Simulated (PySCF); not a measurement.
## Basis-set dependence of population analyses: `CC1=CO[SiH2]1`

Compound: C3H6OSi.
Geometry (PBE0-D3(BJ)/def2-SVP, Å), atoms numbered from 1 in this order:
```
atom  x, y, z in Å
C1     1.397   -0.211   -0.406
C2    -0.070   -0.391   -0.274
C3    -0.855   -1.477   -0.459
O4    -2.182   -1.198   -0.218
Si5   -1.678    0.426    0.140
H6     1.649    0.576   -1.136
H7     1.860    0.083    0.550
H8     1.886   -1.141   -0.739
H9    -0.611   -2.505   -0.760
H10   -2.280    1.417   -0.796
H11   -1.993    0.813    1.544
```

PBE0 throughout (PySCF), one geometry, spherical d and f functions. Isolated species at its PBE0-D3(BJ)/def2-SVP geometry, gas phase. Atoms taken as equivalent share a column and are averaged. The first 7 of 8 kinds of atom are listed.

Mulliken charges (e):

```csv
basis,functions,C1,C2,C3,O4,Si5,H6/H7/H8,H9
STO-3G,35,-0.240,-0.224,-0.030,-0.311,+0.703,+0.081,+0.074
6-31G,61,-0.558,-0.296,+0.089,-0.651,+0.900,+0.180,+0.202
pcSseg-0,61,-0.636,-0.697,+0.200,-0.783,+1.107,+0.241,+0.247
6-31G*,86,-0.593,-0.128,+0.080,-0.574,+0.629,+0.186,+0.182
cc-pVDZ,104,-0.027,-0.333,+0.208,-0.392,+0.481,+0.054,+0.023
def2-SVP,104,+0.023,-0.403,+0.195,-0.452,+0.622,+0.048,+0.039
aug-cc-pVDZ,173,+0.135,+0.287,+0.848,-0.853,-0.357,-0.066,-0.407
"6-311+G(2d,p)",179,-0.873,+0.060,+0.195,-0.552,+0.708,+0.153,+0.114
def2-TZVP,197,-0.391,-0.240,+0.144,-0.387,+0.413,+0.131,+0.118
cc-pVTZ,238,-0.277,-0.240,+0.130,-0.347,+0.396,+0.103,+0.114
IGLO-III,244,-0.452,-0.212,+0.136,-0.602,+1.025,+0.125,+0.056
```

IAO charges (e):

```
        basis  functions      C1      C2      C3      O4     Si5  H6/H7/H8      H9
       STO-3G         35  -0.400  -0.348  -0.033  -0.409  +0.879    +0.136  +0.123
        6-31G         61  -0.429  -0.330  +0.035  -0.579  +0.837    +0.154  +0.163
     pcSseg-0         61  -0.418  -0.357  +0.048  -0.575  +0.855    +0.151  +0.158
       6-31G*         86  -0.411  -0.366  +0.068  -0.614  +0.978    +0.146  +0.151
      cc-pVDZ        104  -0.411  -0.361  +0.063  -0.606  +0.967    +0.146  +0.151
     def2-SVP        104  -0.401  -0.366  +0.068  -0.610  +0.984    +0.143  +0.148
  aug-cc-pVDZ        173  -0.421  -0.364  +0.061  -0.622  +0.976    +0.150  +0.156
6-311+G(2d,p)        179  -0.423  -0.375  +0.061  -0.630  +1.010    +0.151  +0.157
    def2-TZVP        197  -0.422  -0.377  +0.063  -0.631  +1.020    +0.150  +0.156
      cc-pVTZ        238  -0.424  -0.373  +0.062  -0.625  +1.005    +0.151  +0.156
     IGLO-III        244  -0.424  -0.376  +0.061  -0.632  +1.018    +0.151  +0.157
```

Hirshfeld charges (e):

| basis | functions | C1 | C2 | C3 | O4 | Si5 | H6/H7/H8 | H9 |
| --- | --- | --- | --- | --- | --- | --- | --- | --- |
| STO-3G | 35 | -0.033 | -0.163 | +0.011 | -0.196 | +0.453 | +0.016 | +0.024 |
| 6-31G | 61 | -0.094 | -0.139 | +0.024 | -0.266 | +0.403 | +0.042 | +0.065 |
| pcSseg-0 | 61 | -0.106 | -0.140 | +0.025 | -0.254 | +0.426 | +0.039 | +0.060 |
| 6-31G* | 86 | -0.096 | -0.137 | +0.036 | -0.243 | +0.385 | +0.041 | +0.064 |
| cc-pVDZ | 104 | -0.109 | -0.134 | +0.028 | -0.225 | +0.395 | +0.042 | +0.059 |
| def2-SVP | 104 | -0.114 | -0.133 | +0.031 | -0.232 | +0.403 | +0.043 | +0.059 |
| aug-cc-pVDZ | 173 | -0.122 | -0.138 | +0.022 | -0.246 | +0.413 | +0.047 | +0.065 |
| 6-311+G(2d,p) | 179 | -0.115 | -0.140 | +0.025 | -0.249 | +0.413 | +0.046 | +0.066 |
| def2-TZVP | 197 | -0.119 | -0.136 | +0.027 | -0.242 | +0.405 | +0.046 | +0.065 |
| cc-pVTZ | 238 | -0.119 | -0.134 | +0.027 | -0.236 | +0.402 | +0.045 | +0.063 |
| IGLO-III | 244 | -0.124 | -0.134 | +0.025 | -0.243 | +0.404 | +0.046 | +0.064 |

ESP-fitted charges (e):

| basis | functions | C1 | C2 | C3 | O4 | Si5 | H6/H7/H8 | H9 |
| --- | --- | --- | --- | --- | --- | --- | --- | --- |
| STO-3G | 35 | -0.517 | -0.111 | +0.023 | -0.309 | +0.604 | +0.144 | +0.074 |
| 6-31G | 61 | -0.457 | -0.239 | +0.074 | -0.535 | +0.809 | +0.149 | +0.162 |
| pcSseg-0 | 61 | -0.534 | -0.299 | +0.088 | -0.553 | +0.923 | +0.171 | +0.174 |
| 6-31G* | 86 | -0.458 | -0.141 | -0.035 | -0.389 | +0.639 | +0.141 | +0.180 |
| cc-pVDZ | 104 | -0.397 | -0.152 | -0.025 | -0.368 | +0.598 | +0.126 | +0.170 |
| def2-SVP | 104 | -0.381 | -0.201 | +0.017 | -0.406 | +0.673 | +0.124 | +0.162 |
| aug-cc-pVDZ | 173 | -0.483 | -0.119 | -0.037 | -0.384 | +0.613 | +0.147 | +0.178 |
| 6-311+G(2d,p) | 179 | -0.498 | -0.109 | -0.058 | -0.388 | +0.620 | +0.151 | +0.191 |
| def2-TZVP | 197 | -0.491 | -0.109 | -0.048 | -0.374 | +0.613 | +0.148 | +0.182 |
| cc-pVTZ | 238 | -0.463 | -0.123 | -0.047 | -0.367 | +0.615 | +0.142 | +0.179 |
| IGLO-III | 244 | -0.447 | -0.127 | -0.049 | -0.378 | +0.614 | +0.139 | +0.184 |

Some averages cover members that differ in this geometry, most widely: H6/H7/H8, Mulliken in aug-cc-pVDZ -0.139 to -0.026 e.

Question: Which scheme is steadiest as the basis changes?

Answer: Largest range over the bases for any column: Hirshfeld 0.09 e, IAO 0.22 e, ESP-fitted 0.32 e, Mulliken 1.46 e. Hirshfeld charges move least and Mulliken charges most, counted in e. Without the minimal STO-3G basis the ranges are Hirshfeld 0.04, IAO 0.18, ESP-fitted 0.32, Mulliken 1.46 e.

Question: How much do the charges still move between the two largest bases, cc-pVTZ and IGLO-III?

Answer: At most, over all atoms: Mulliken 0.629 e, IAO 0.013 e, Hirshfeld 0.006 e, ESP-fitted 0.016 e.

Question: What do the same runs give for the total energy, the frontier levels and the dipole moment?

Answer: 
| basis | energy (Eh) | HOMO (eV) | LUMO (eV) | μ (D) |
| --- | --- | --- | --- | --- |
| STO-3G | -476.4842 | -3.21 | 4.09 | 1.31 |
| 6-31G | -482.1435 | -6.34 | -0.10 | 2.26 |
| pcSseg-0 | -481.4677 | -6.57 | -0.13 | 2.06 |
| 6-31G* | -482.2543 | -6.27 | 0.02 | 1.61 |
| cc-pVDZ | -482.2813 | -6.36 | 0.06 | 1.54 |
| def2-SVP | -482.0438 | -6.46 | 0.06 | 1.60 |
| aug-cc-pVDZ | -482.2970 | -6.53 | -0.52 | 1.65 |
| 6-311+G(2d,p) | -482.3455 | -6.56 | -0.53 | 1.69 |
| def2-TZVP | -482.3659 | -6.54 | -0.32 | 1.57 |
| cc-pVTZ | -482.3599 | -6.50 | -0.21 | 1.54 |
| IGLO-III | -482.3691 | -6.54 | -0.24 | 1.63 |

The dipole is fixed by the density alone, so its range of 0.95 D shows that the density itself changes with the basis, not only its division among atoms.

Time and hardware: 11 timed runs behind this (inputs of 11 atoms) needed 2.7 to 27 s of wall time each (median 8.4 s), on one thread of Arm Neoverse V1. Among them: PBE0/STO-3G NMR shielding, 2.7 s; PBE0/6-31G NMR shielding, 5.1 s; PBE0/def2-SVP NMR shielding, 7.6 s; PBE0/6-311+G(2d,p) NMR shielding, 17 s; PBE0/def2-TZVP NMR shielding, 20 s; PBE0/cc-pVTZ NMR shielding, 27 s. Each time covers all that its run computed. The hosts were shared with other jobs.
